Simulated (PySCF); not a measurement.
A GIAO shielding run with PySCF 2.14 (density fitting, non-relativistic, gas phase) on `CO[Si@H](CCl)[SiH2]CCl`, C₃H₁₀Cl₂OSi₂:

```
$ OMP_NUM_THREADS=1 python probes_run.py task.json out

{"job": {"kind": "nmr", "xc": "PBE0", "basis": "pcSseg-1"}, "charge": 0, "multiplicity": 1}
C     -2.526476    -1.354983    -0.237002
O     -1.780445    -0.784197     0.795772
Si    -0.453716     0.155712     0.778587
C     -0.922657     1.915870     0.130249
Cl     0.537662     2.935804    -0.012104
Si     1.231669    -0.639284    -0.602829
C      2.933829    -0.017067     0.008321
Cl     3.181440    -0.608283     1.676017
H     -1.884661    -1.926335    -0.912216
H     -3.047243    -0.585561    -0.812159
H     -3.262390    -2.022325     0.212635
H     -0.280188     0.240341     2.224038
H     -1.373173     1.898396    -0.862017
H     -1.600097     2.443969     0.798940
H      1.329038    -2.107462    -0.647441
H      1.142640    -0.209043    -2.013255
H      3.003718     1.066978     0.046577
H      3.762294    -0.396210    -0.583769
```

Hardware: 1 thread of an Arm Neoverse N1, shared host. The job also computes population analyses, field gradients.

**Question.** How large is the calculation?

**Answer.** 98 electrons, 214 basis functions and 1206 auxiliary functions.

**Question.** How long does it take, and how much memory does it need?

**Answer.** 82 s of wall time, with 13 SCF cycles and 5 response iterations; peak memory 0.95 GiB. Times on a shared host scatter by some tens of per cent.
